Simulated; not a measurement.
Program: an electronic-structure code. Geometries: PBE0-D4/def2-TZVP. ΔE: electronic, gas phase. CBS: MP2 limit from def2 TZ/QZ plus the TZ coupled-cluster correction, frozen cores. This one scheme is used for every species. Functionals use def2-TZVPP. Each species was taken in one conformer, which may not be the lowest.

Consider the ligand exchange at a B–N bond: `CNB(C)[SiH3]` + NH₃ → `CB(N)[SiH3]` + CH₃NH₂.

```tsv
level	ΔE (kcal/mol)
ωB97M-V	1.8
PBE-QIDH	1.9
r2SCAN	1.7
HF/def2-QZVPP	-0.6
```

(1) What does CCSD(T)/CBS give? (Best estimate.)

Largest T1 diagnostic among the species: 0.013.

## Answers

(1) The calculation gave: +2.5 kcal/mol. The listed levels differ from it by -0.7, -0.6, -0.8, -3.1 kcal/mol.

Leaving LDA and LC-ωPBE aside and taking each functional with its dispersion term where it has one, the values, not all of them listed here, spread over 1.1 kcal/mol, from B2PLYP to revPBE-D4. LDA lies +1.4 kcal/mol from PBE without D4. The D4 term adds +1.2 kcal/mol with B3LYP and +0.7 kcal/mol with PBE0; it sums over pairs of atoms, weighted by their polarisabilities, and B3LYP, whose exchange is more repulsive, gets the larger term. At CCSD(T), def2-SVP lies −0.8 kcal/mol from the extrapolated value and def2-TZVPP −0.1 kcal/mol.

B3LYP here is the variant with VWN-RPA as its local correlation; programs differ in this.

CCSD(T)/CBS has its own doubt, a few kJ/mol and more with outer-core shells, so smaller differences from it don't rank the levels.

Wall-clock times of runs on species here (4 to 15 atoms): revPBE-D4/def2-TZVPP single point (4 runs), 0.56 to 4 s each on 2 to 4 threads; CCSD(T)/def2-SVP single point (4 runs), 0.51 to 9.5 s each on 2 to 4 threads; CCSD(T)/def2-QZVPP single point, 10 s on 2 threads; CCSD(T)/def2-TZVPP single point (4 runs), 1.6 s to 17 min each on 2 to 4 threads. They ran on AMD EPYC 7R13 or Arm Neoverse V1 (where recorded). Some hosts were shared with other jobs. The program was a development build.
